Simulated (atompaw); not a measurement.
## Building the PAW (atompaw) potential for Pb (Z = 82) (PBEsol, scalar-relativistic).

atompaw 4.2.0.5 was run on this input:

```
Pb 82
GGA-PBESOL scalarrelativistic loggrid 2001 logderivrange -4 5 226
6 6 5 4 0 0
6 0 1
6 1 3
0 0 0
c
c
c
c
c
v
c
c
c
c
v
c
c
v
c
2
2.55 1.95 1.80 2.30
y
-0.6
n
y
0.35
n
y
2.65
n
custom polynom2 7 10 vanderbiltortho besselshape
3 0 ultrasoft
1.65
2.55
2.55
2.55
2.55
1.30
PWSCFOUT
UPFDX 0.0125d0 UPFXMIN -7.d0 UPFZMESH 82.d0
END
```

Command:

```bash
atompaw < Pb.input > Pb.log
```

Output (summary file):

```
[... start of the log left out ...]
   Valence                  :     -858.48140374697084

 PAW parameters:
       lmax =            2
         rc =    2.5603846570752546
        irc =         1501
   rc_shape =    1.9575312055110463
    rc_vloc =    1.8023228406191976
    rc_core =    2.3091946229739948
   Vloc: Non norm-conserving form with l= 3;e=   0.0000E+00
   Projector type: improved polynomial pseudization + Vanderbilt ortho.
   Bessel compensation charge shape zeroed at   1.9575E+00

 Number of basis functions     6
 No.   n  nodes  l      Energy         Cp coeff         Occ
  1    6    5    0   -0.9706718E+00  0.3670107E+01  0.1000000E+01
  2  999    6    0   -0.6000000E+00  0.1751050E+00  0.0000000E+00
  3    6    4    1   -0.3121131E+00  0.2670917E+03  0.3000000E+01
  4  999    5    1    0.3500000E+00  0.5116243E+02  0.0000000E+00
  5    5    2    2   -0.1680244E+01 -0.1680278E+01  0.1000000E+02
  6  999    3    2    0.2650000E+01 -0.9663806E+00  0.0000000E+00

 Eigenvalues of overlap operator (in the basis of projectors):
    1       -2.26587201E+00
    2        7.03938898E-01
    3        1.13855736E+00
    4        4.74675277E+00
    5        2.70317059E+03
    6        2.42778441E+04

The overlap operator has at least one negative eigenvalue!
It might be not positive definite...
Program is stopping.
This probably means that your projectors are too similar
or that your PAW basis is incomplete.
Advice: try to change your input parameters (f.i. : reference energies).
```

The run stopped because the overlap operator built from these waves and projectors is not positive definite.

The run took about 36 s on one core of a shared server CPU.
